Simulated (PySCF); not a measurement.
Dipole response of Ra⁺ (radium, charge +1)

[Rn] 6d1, 2D determinant (an excited configuration). All numbers are calculated (PySCF 2.14, scalar relativity by spin-free X2C-1e, in aug-cc-pVTZ-X2C (10s9p7d4f, 100 functions)). Coupled (time-dependent) response in atomic units; α is the mean over directions.

| method | mean α (bohr³) | α xx, yy, zz | C₆ (like pair) | S(−4) |
| --- | --- | --- | --- | --- |
| UHF | 118.3 | 160.3, 160.3, 34.26 | 913.8 | 43640 |

S(−4) is the Cauchy moment in α(ω) = α(0) + S(−4) ω² + …

Spin-orbit coupling is absent.

α(iu) at UHF:

```
u (hartree)  α(iu) (bohr³)
          0          118.3
     0.0500          71.35
      0.100          45.88
      0.200          28.08
      0.300          20.53
      0.500          13.45
      0.750          9.082
       1.00          6.543
       1.50          3.852
       2.00          2.555
       3.00          1.385
       5.00         0.6020
```

A single London oscillator, α(iu) = α/(1 + u²/ω²), gives C₆ = (3/4) ω α². Matching the computed C₆ needs ω = 4 × 913.8 / (3 × 118.3²) = 0.0871 hartree.

For an ion, C₆ is the dispersion term alone; charge-induced terms of lower order in 1/R come first.

The components differ because the open shell of this determinant is not spherical; for a pure term their mean is the scalar polarisability.

Spin-orbit coupling, absent here, splits the open shell strongly.
